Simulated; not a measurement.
Someone proposes this structure and relaxes it. PbCl2 (intended: SMILES [Cl][Pb][Cl]), positions of Pb1 and Cl2 exchanged.

```xyz
3

Pb     1.2194     1.4754    -0.5227
Cl     0.0505    -0.0449     1.0521
Cl    -1.2699    -1.4304    -0.5294
```
Charge 0, spin multiplicity 1.

Describe the outcome of relaxing it with PBE-D3(BJ)/def2-TZVP with def2 ECPs, restricted as run.

After 8 energy evaluations the energy has fallen by 5.00 kcal/mol and it ends as a unit of ClPb + Cl held by a long Cl2···Cl3 bond of 2.71 Å. The end point (Cs): minimum.

Final geometry:
```xyz
3

Pb     1.3942     1.6628    -0.3544
Cl     0.1078     0.0444     0.8245
Cl    -1.5019    -1.7072    -0.4701
```

Another start of this set ends 72.2 kcal/mol lower at this level (the intended structure, SMILES [Cl][Pb][Cl]; C2v). Spin–orbit coupling is left out, which matters for heavy atoms. Bonds are judged by distance (1.2 times the sum of covalent radii, 1.32 for bridging hydrogen, 1.5 where pieces are held stiffly; atoms across a flat four-ring of two O, N, S or halogen bridges, and doubly bridged s-block atoms, are not joined).
